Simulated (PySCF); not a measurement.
A GIAO shielding run with PySCF (density fitting, non-relativistic, gas phase) on SMILES C([Si@H](C(=C)C)CC(Cl)Cl)#N, C$_{6}$H$_{9}$Cl$_{2}$NSi:

```
$ OMP_NUM_THREADS=1 python probes_run.py task.json out

{"job": {"kind": "nmr", "xc": "PBE0", "basis": "pcSseg-1"}, "charge": 0, "multiplicity": 1}
C     -0.511577    -1.736695     1.538058
C     -1.094389    -0.711221     0.928260
C     -2.431237    -0.196488     1.368568
Si    -0.330921     0.175481    -0.555265
C     -0.354080     2.006481    -0.158066
N     -0.370178     3.121715     0.102870
C      1.513430    -0.278971    -0.765919
C      2.245538     0.759532    -1.570246
Cl     1.447553     1.013495    -3.137989
Cl     3.941965     0.276010    -1.861135
H      0.446068    -2.122157     1.231425
H     -0.973828    -2.238918     2.374248
H     -2.353378     0.851852     1.652869
H     -2.814760    -0.763466     2.213545
H     -3.145202    -0.259009     0.548924
H     -1.109185    -0.006406    -1.782164
H      2.009280    -0.368171     0.201589
H      1.598980    -1.244487    -1.264099
H      2.276118     1.730672    -1.072936
```

Hardware: 1 thread of an Arm Neoverse N1, shared host. The job also computes population analyses, field gradients.

(1) How large is the calculation?

(2) How long does it take, and how much memory does it need?

Answers

(1) 100 electrons, 236 basis functions and 1287 auxiliary functions.

(2) 110 s of wall time, with 14 SCF cycles and 5 response iterations; peak memory 1.1 GiB. Times on a shared host scatter by some tens of per cent.
